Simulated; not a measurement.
Results of a calculation; reference values are marked as such.
The thorium ion Th47+, 43 electrons, occupied as [Kr] 4d7. Level of theory: Dirac Kohn-Sham, BLYP, spin-unpolarised, spherical densities, finite nucleus; open shells fill j = l - 1/2 first; Fermi nuclear charge, rms radius 5.7848 fm (a radial shooting solver on a logarithmic mesh with Libxc functionals).

Radial electron density D(r) = 4 pi r^2 rho(r):

| r (bohr) | D(r) (e/bohr) |
|---|---|
| 0.0006267 | 10.68 |
| 0.0007966 | 14.96 |
| 0.001013 | 20.73 |
| 0.001287 | 28.41 |
| 0.001637 | 38.37 |
| 0.002081 | 50.92 |
| 0.002645 | 66.10 |
| 0.003362 | 83.46 |
| 0.00424 | 101.2 |
| 0.00539 | 118.4 |
| 0.006853 | 131.6 |
| 0.008711 | 137.8 |
| 0.01107 | 135.7 |
| 0.01408 | 127.8 |
| 0.0179 | 121.6 |
| 0.02275 | 126.5 |
| 0.02892 | 145.4 |
| 0.03677 | 167.3 |
| 0.04674 | 171.9 |
| 0.05942 | 153.6 |
| 0.07554 | 137.5 |
| 0.09603 | 148.4 |
| 0.1221 | 159.7 |
| 0.1552 | 126.7 |
| 0.1957 | 77.93 |
| 0.2488 | 66.09 |
| 0.3163 | 67.93 |
| 0.4021 | 40.75 |
| 0.5111 | 11.31 |
| 0.6498 | 1.275 |
| 0.826 | 0.04979 |
| 1.05 | 0.0005230 |

D(r) has 4 maxima, at r = 0.00921, 0.0435, 0.118, 0.292 bohr, and minima at 0.0186, 0.0774, 0.235 bohr, inside which lie 2.06, 10.99, 29.34 electrons.

Run time: the calculation behind this took 0.1 s (wall time) on one thread (processor not recorded).
